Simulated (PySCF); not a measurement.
The bridging unit E of a thiophene-heterole dimer is swapped. Isolated molecules, 0 K electronic values unless said otherwise. One relaxed conformer stands for each flexible species; it need not be the lowest. Strings in code marks are SMILES.

The S1 excitation (TDA) from two functionals at the same geometries (PBE0-D3(BJ)/def2-SVP), both in PySCF: PBE-D3(BJ)/def2-TZVP and ωB97X-D3(BJ)/def2-TZVP. Excitations are Tamm–Dancoff values on a coarser integration grid. The basis has no diffuse functions, so Rydberg states are missing or too high.

```
species                                                              PBE-D3(BJ)/def2-TZVP (eV)
-------------------------------------------------------------------  -------------------------
E = O (`c1coc(-c2cccs2)c1` (O–C–C–S torsion 180°))                                        4.17
E = [Se] (`c1csc(-c2ccc[se]2)c1` (S–C–C–Se torsion 180°))                                 3.88
E = [NH] (`c1ccsc1-c1ccc[nH]1` (N–C–C–S torsion 0°))                                      4.06
E = [GeH2] (`C1=[CH][GeH2][C](c2cccs2)=C1` (Ge–C–C–S torsion 180°))                       3.47
E = [SnH2] (`[CH]1[SnH2][C](c2cccs2)=CC=1` (Sn–C–C–S torsion 0°))                         3.50
E = [BH] (`B1C=CC=C1c1cccs1` (C–C–C–S torsion 0°))                                        1.77
E = [GaH] (`C1=[CH][GaH][C](c2cccs2)=C1` (Ga–C–C–S torsion 180°))                         2.28
E = C(=C) (`c1sc(cc1)C1=CC=CC1=C` (C–C–C–S torsion 143°))                                 2.46
E = [Si](F)(F) (`F[Si]1(F)C=CC=C1c1cccs1` (Si–C–C–S torsion 180°))                        3.17
E = B(C) (`CB1C=CC=C1c1cccs1` (C–C–C–S torsion 5°))                                       1.95
```

**Question.** What does ωB97X-D3(BJ)/def2-TZVP give for each?

**Answer.** 
- E = O (`c1coc(-c2cccs2)c1` (O–C–C–S torsion 180°)): 4.66
- E = [Se] (`c1csc(-c2ccc[se]2)c1` (S–C–C–Se torsion 180°)): 4.31
- E = [NH] (`c1ccsc1-c1ccc[nH]1` (N–C–C–S torsion 0°)): 4.60
- E = [GeH2] (`C1=[CH][GeH2][C](c2cccs2)=C1` (Ge–C–C–S torsion 180°)): 3.93
- E = [SnH2] (`[CH]1[SnH2][C](c2cccs2)=CC=1` (Sn–C–C–S torsion 0°)): 3.93
- E = [BH] (`B1C=CC=C1c1cccs1` (C–C–C–S torsion 0°)): 2.23
- E = [GaH] (`C1=[CH][GaH][C](c2cccs2)=C1` (Ga–C–C–S torsion 180°)): 2.98
- E = C(=C) (`c1sc(cc1)C1=CC=CC1=C` (C–C–C–S torsion 143°)): 3.40
- E = [Si](F)(F) (`F[Si]1(F)C=CC=C1c1cccs1` (Si–C–C–S torsion 180°)): 3.68
- E = B(C) (`CB1C=CC=C1c1cccs1` (C–C–C–S torsion 5°)): 2.49
Over these rows, drawn at random from the members with no instability flagged (it was tested for open shells, ions and some series alone), PBE minus ωB97X-D3(BJ): mean -0.55 eV, from -0.94 eV to -0.43 eV.
